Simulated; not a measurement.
Results of a calculation; reference values are marked as such.
All-electron atom: Cf XCIII in [He] 2s2 2p2 (the NIST ground configuration).

Code: a radial shooting solver on a logarithmic mesh with Libxc functionals. Model: Dirac Kohn-Sham, LB94 model potential, spin-unpolarised, spherical densities, finite nucleus; open shells fill j = l - 1/2 first; Fermi nuclear charge, rms radius 5.84 fm (estimated from 0.836 A^(1/3) + 0.57 fm).

Energy parts (hartree):
kinetic: 24203.5297
electron-nucleus: -41354.1173
Hartree: 560.0868
(The LB94 potential has no energy functional, so no total or exchange-correlation energy is given.)

Orbitals (lengths in bohr, moments of r in powers of bohr; <r^-3> diverges for s and p1/2):
| orbital | occ. | eigenvalue (hartree) | <r^4> | <r^-3> | <r^2> | <r> |
|---|---|---|---|---|---|---|
| 1s1/2 | 2 | -5435.051 | 1.368e-07 | - | 0.0002165 | 0.01236 |
| 2s1/2 | 2 | -1360.609 | 0.00001608 | - | 0.003003 | 0.04980 |
| 2p1/2 | 2 | -1344.161 | 8.702e-06 | - | 0.002005 | 0.03965 |
| 2p3/2 | 0 | -1135.578 | 0.00001785 | 48410 | 0.003044 | 0.05009 |
| 3s1/2 | 0 | -572.0308 | 0.0004125 | - | 0.01665 | 0.1201 |
| 3p1/2 | 0 | -567.1211 | 0.0003210 | - | 0.01434 | 0.1104 |
| 3p3/2 | 0 | -506.0078 | 0.0005125 | 15800 | 0.01837 | 0.1257 |

The highest occupied level is 2p1/2 at -36576 eV. For comparison, the ionisation energy in NIST's Atomic Spectra Database is 36500 eV (theoretical). In exact Kohn-Sham theory the highest level is minus the ionisation energy, but local and semilocal functionals leave it too shallow, through self-interaction and a potential that decays too fast; potentials with the right tail come closer. The electron density at the nucleus is 9.844e+06 e/bohr^3.

Beside tabulated values, note that spin-unpolarised runs miss the spin-polarisation part of the exchange energy of open shells.

Run time: the run behind this took 0.06 s on one thread (processor not recorded).
